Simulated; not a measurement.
Np+, 92 electrons, occupied as [Rn] 5f4 6d1 7s1.

Calculated with a radial shooting solver on a logarithmic mesh with Libxc functionals: non-relativistic Kohn-Sham, r2SCAN, spin-unpolarised, spherical densities, point nucleus; meta-GGA in the generalised Kohn-Sham scheme; relativity is left out, which matters for an element this heavy.

Energy parts (hartree):
total: -26335.8619
kinetic: 26330.6096
electron-nucleus: -62447.6021
Hartree: 10224.3631
exchange-correlation: -443.2325

Orbitals (lengths in bohr, moments of r in powers of bohr; r(90%) holds 90 % of the orbital's charge):
orbital	occ.	eigenvalue (hartree)	<r^2>	<r^4>	r(90%)	<r>
1s	2	-3779.483	0.0003532	3.142e-07	0.0289	0.01626
2s	2	-658.2448	0.005419	0.00004908	0.104	0.06802
2p	6	-636.8281	0.003979	0.00003042	0.0924	0.05736
3s	2	-166.9936	0.03258	0.001573	0.246	0.1691
3p	6	-156.5252	0.02972	0.001364	0.238	0.1604
3d	10	-136.9966	0.02249	0.0008703	0.214	0.1390
4s	2	-42.78152	0.1456	0.03003	0.512	0.3598
4p	6	-37.90355	0.1461	0.03089	0.516	0.3592
4d	10	-28.82491	0.1450	0.03210	0.524	0.3554
4f	14	-16.28580	0.1362	0.03260	0.526	0.3418
5s	2	-9.58976	0.6162	0.5302	1.05	0.7434
5p	6	-7.68495	0.6718	0.6418	1.10	0.7744
5d	10	-4.35361	0.8374	1.055	1.25	0.8594
5f	4	-0.61265	1.884	7.255	1.98	1.248
6s	2	-1.60552	3.091	13.70	2.36	1.665
6p	6	-1.07302	3.895	22.53	2.68	1.863
6d	1	-0.32872	8.786	135.6	4.21	2.745
7s	1	-0.28718	21.01	633.8	6.19	4.346

The highest occupied level is 7s at -7.815 eV. Virial ratio -V/T = 2.00020. The density falls to 0.001 e/bohr^3 at r = 4.91 bohr.

Time and hardware: the run behind this took 0.19 s of wall time on one thread (processor not recorded).
